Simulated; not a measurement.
The numbers below are computed, except where a source is named.
Th, 90 electrons, occupied as [Rn] 6d1.5 7s2 7p0.5 (fractional occupations, a model configuration). Level of theory: scalar-relativistic Kohn-Sham, PBE, spin-unpolarised, spherical densities, finite nucleus; Fermi nuclear charge, rms radius 5.7848 fm (a radial shooting solver on a logarithmic mesh with Libxc functionals).

Local quantities along the radius. ELF = 1/(1 + alpha^2) is the electron localisation function; alpha = (tau - tau_W)/tau_unif compares the Pauli kinetic energy density with that of the uniform gas; s = |grad rho|/(2 (3 pi^2)^(1/3) rho^(4/3)) is the reduced gradient. tau is taken from the large components.

r (bohr),ELF,alpha,s
0.0007769,1.000,0.01952,1.057
0.000919,1.000,0.02068,0.9686
0.001087,1.000,0.02212,0.8930
0.001276,0.999,0.02383,0.8319
0.001509,0.999,0.02609,0.7781
0.001785,0.999,0.02897,0.7341
0.002095,0.999,0.03251,0.7006
0.002478,0.999,0.03739,0.6738
0.002932,0.998,0.04393,0.6549
0.003468,0.997,0.05293,0.6438
0.00407,0.996,0.06491,0.6404
0.004814,0.993,0.08297,0.6441
0.005695,0.988,0.1100,0.6554
0.006683,0.978,0.1492,0.6727
0.007905,0.956,0.2139,0.6964
0.009352,0.908,0.3189,0.7221
0.01097,0.814,0.4784,0.7406
0.01298,0.651,0.7324,0.7381
0.01536,0.470,1.062,0.6899
0.01802,0.358,1.338,0.5875
0.02132,0.340,1.392,0.4437
0.02522,0.422,1.170,0.3265
0.02959,0.561,0.8841,0.2816
0.03501,0.690,0.6707,0.3000
0.04141,0.743,0.5878,0.3586
0.0486,0.711,0.6383,0.4264
0.05749,0.575,0.8591,0.4739
0.068,0.404,1.216,0.4377
0.0798,0.353,1.355,0.3121
0.0944,0.466,1.070,0.2099
0.1117,0.640,0.7499,0.2294
0.1321,0.708,0.6426,0.3292
0.155,0.618,0.7866,0.4371
0.1834,0.384,1.266,0.4503
0.2169,0.309,1.497,0.2639
0.2546,0.489,1.022,0.1512
0.3011,0.685,0.6780,0.2228
0.3562,0.706,0.6446,0.3695
0.418,0.571,0.8669,0.5110
0.4945,0.355,1.349,0.5393
0.585,0.353,1.355,0.3827
0.6865,0.558,0.8896,0.3336
0.812,0.657,0.7225,0.4422
0.9606,0.548,0.9083,0.5838
1.127,0.386,1.262,0.6324
1.333,0.375,1.290,0.5595
1.577,0.536,0.9308,0.5456
1.851,0.620,0.7827,0.6591
2.19,0.505,0.9900,0.8306
2.59,0.308,1.501,0.9319
3.04,0.242,1.768,0.8974
3.596,0.326,1.437,0.8798
4.254,0.465,1.073,1.046
5.032,0.479,1.044,1.410
5.905,0.336,1.407,1.941
6.985,0.144,2.436,2.733
8.263,0.045,4.595,3.903
9.697,0.014,8.303,5.686
11.47,0.004,15.44,9.065
13.57,0.001,31.74,15.89
15.92,0.000,76.52,29.88

On this mesh the ELF has minima near r = 0.021, 0.080, 0.22, 0.58, 1.3, 3.0 bohr, which separate the shells, and maxima near 0.041 (0.74), 0.13 (0.71), 0.36 (0.71), 0.81 (0.66), 1.9 (0.62), 5.0 (0.48).

Run time: the run behind this took 0.16 s of wall time on one thread (processor not recorded).
